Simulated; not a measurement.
Saddle point of C$_{2}$H$_{4}$ClI, singlet (C₂H₄ClI (CC(Cl)I) → C₂H₃Cl (C=CCl) + HI; bonds formed: I1–H8; bonds broken: I1–C2, C5–H8), PBE0-D4/def2-TZVP structure:

I1  (-1.664, -1.314, 1.704)
C2  (-0.350, 0.376, -0.677)
H3  (-0.951, -0.311, -1.260)
Cl4  (-0.937, 1.927, -0.596)
C5  (0.818, -0.030, 0.002)
H6  (1.461, 0.766, 0.367)
H7  (1.332, -0.866, -0.472)
H8  (0.289, -0.548, 0.931)
(Å)

Energies are electronic, without zero-point energy. Barriers and step energies count from the start structure reached by relaxing down the imaginary mode; all methods use the PBE0-D4 structures, on which another method's saddle can fall below an end. Basis: def2-TZVPP, with def2-QZVPP for the basis limit; cores frozen in the correlated methods. Filled d shells of the heavier atoms are correlated. Core potentials replace the inner electrons of the atoms past krypton. The def2 sets are not built for correlating such inner shells, so the correlated values are less sure here. B3LYP uses VWN-RPA correlation. Extrapolation: Hartree–Fock as exp(−7.88 √X), correlation as X^−2.97.

```csv
method,barrier (eV),step energy (eV)
SPW92,?,1.070
PBE-D4,?,0.881
BLYP-D4,1.691,0.709
r2SCAN-D4,1.898,0.893
B97M-V,1.989,0.824
PBE0-D4,?,0.958
B3LYP-D4,1.965,0.783
r2SCAN0-D4,2.153,0.951
BHLYP-D4,2.296,0.868
CAM-B3LYP-D4,2.235,0.813
wB97X-V,2.448,0.945
wB97M-V,2.349,0.874
B2PLYP,2.136,0.809
PBE-QIDH,2.413,1.024
RPA on PBE,2.210,0.851
HF,2.416,0.661
MP2,2.629,0.993
CCSD,2.529,0.834
CCSD(T),2.371,0.851
```

Problem. Fill in the withheld barriers. (An estimate is asked for; the value comes from the calculation.)

Solution. Computed: SPW92 1.809; PBE-D4 1.786; PBE0-D4 2.114 eV. Each is the energy of the saddle less that of the start structure, by the same method.

For comparison, the barrier by CCSD(T) at an estimated basis limit (MP2 extrapolated from triple and quadruple zeta, plus CCSD(T) − MP2 in triple zeta) is 2.377 eV.

T1 diagnostic: at most 0.041. The T1 diagnostic is large here, which may signal multireference character or strong orbital relaxation, so CCSD(T) is less sure.

For scale, one of the runs: CCSD(T)/def2-TZVPP, 210 basis functions, launched by `dft run in.yaml --threads 4 --pin off --events-out ev --progress --plain --max-ram 9574MiB`. Time: 94 s of wall clock on 4 CPU threads of a Oxide Virtual Turin-like; the host was shared. Peak host memory: 3.3 GiB.
